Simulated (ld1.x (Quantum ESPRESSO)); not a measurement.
## Pseudopotential generation for Zr: PAW, LDA (PZ), scalar-relativistic.

- Element: Zr (Z = 40)
- Generator: ld1.x (Quantum ESPRESSO) 7.5
- Type: PAW
- Functional: LDA (PZ)
- Relativity: scalar-relativistic
- Frozen core: [Ar] 3d10
- Valence charge: 12
- Reference configuration: 4s2 4p6 4d3 5s1 5p0
- Partial waves: 4s (bound): rcut 1.75, rcutus 2.25 bohr; 5s (bound): rcut 1.75, rcutus 2.25 bohr; 4p (bound): rcut 2.40, rcutus 2.95 bohr; 5p (bound, empty): rcut 2.40, rcutus 2.95 bohr; 4d (bound): rcut 2.60, rcutus 2.95 bohr; 4d channel at 0.65 Ry: rcut 2.60, rcutus 2.95 bohr
- Local potential: all-electron potential smoothed inside 1.70 bohr (lloc = -1)
- Core correction: Bessel-smoothed model core, default radius (core density twice the valence density)
- Augmentation charge: BESSEL, radius 1.50 bohr

All-electron outer shells of the reference configuration (LDA (PZ), scalar-relativistic, ld1.x):

```csv
shell,level (eV),outermost node (bohr),outermost maximum (bohr)
3p,-315.05,0.18,0.40
3d,-172.75,–,0.35
4s,-52.47,0.55,1.08
4p,-30.57,0.56,1.17
5s,-4.04,1.48,3.19
4d,-2.49,0.58,1.67
5p,-1.27,1.72,4.37
```

Q: Does the generator finish with these settings?

A: Yes, a potential is produced and its reference levels are reproduced.

Q: Is the overlap operator S = 1 + Σ q|β⟩⟨β| positive definite (Bessel basis up to 400 Ry)?

A: No: its lowest eigenvalue is -1.561, in the d channel, so the generalised eigenproblem breaks down once the basis is large enough.

Its largest configuration-test error is -49 meV (4s2 4p6 4d2 5s1 5p0). Test run stopped at test 3 of 9 (negative rho).

The ghost test of this file was not conclusive. Its overlap operator is not positive definite in a basis up to 400 Ry (lowest eigenvalue d -1.56), so the file is unfit for use: the generalised eigenproblem breaks down once the basis is large enough, and its test numbers describe a broken file.

Run time: the calculation behind this needed 2.1 s of wall time on one thread (processor not recorded).
